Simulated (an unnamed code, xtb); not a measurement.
PBE against B3LYP (VWN5) for Sb(Me)3 (SMILES [CH3][Sb]([CH3])[CH3]), multiplicity 1. Each level is taken at its own relaxed geometries (xtb for GFN2-xTB; the unnamed code for the rest; where no basis is named, def2-TZVP with def2 ECPs; DFT functionals carry a dispersion term only where D3 is named).

The structure compared is the lowest at B3LYP (VWN5) among those that both levels reach and that pass the checks made (modes over 15 cm⁻¹, clear bonding, no singlet with degenerate open orbitals and, where defined, T1 under 0.022 for singlets or 0.03 for open shells and <S²> within 0.1 of the pure value). Its geometry at B3LYP (VWN5):

```xyz
13

Sb     0.1438     0.0569     1.1762
C     -1.8389     0.0844     0.2624
H     -1.7562     0.0217    -0.8227
H     -2.3508     1.0075     0.5346
H     -2.4212    -0.7601     0.6312
C      0.8650    -1.6461     0.0157
H      0.6386    -1.5068    -1.0414
H      1.9428    -1.7438     0.1463
H      0.3856    -2.5578     0.3724
C      0.9892     1.5676    -0.1544
H      0.5825     2.5458     0.1025
H      2.0719     1.5958    -0.0312
H      0.7478     1.3350    -1.1916
```
Charge 0, spin multiplicity 1.

```tsv
quantity	GFN2-xTB	PBE	B3LYP (VWN5)	PBE − B3LYP (VWN5)
mean C–H bond (Å)	1.084	1.098	1.090	+0.008
mean C–Sb bond (Å)	2.169	2.184	2.183	+0.001
highest mode (cm⁻¹)	3050	3076	3125	-49
harmonic zero-point energy (kcal/mol)	67.09	66.00	67.67	-1.67
```

The ab initio and DFT runs are restricted. Only some starts were tried; other isomers or loose complexes may lie lower. Modes are matched by rank, not by symmetry. 

B3LYP (VWN5) is itself an approximate functional, so these are differences between two approximations. Differences are taken before rounding.
Bonds are judged by distance (1.2 times the sum of covalent radii, 1.32 for bridging hydrogen, 1.5 where pieces are held stiffly; atoms across a flat four-ring of two O, N, S or halogen bridges, and doubly bridged s-block atoms, are not joined).
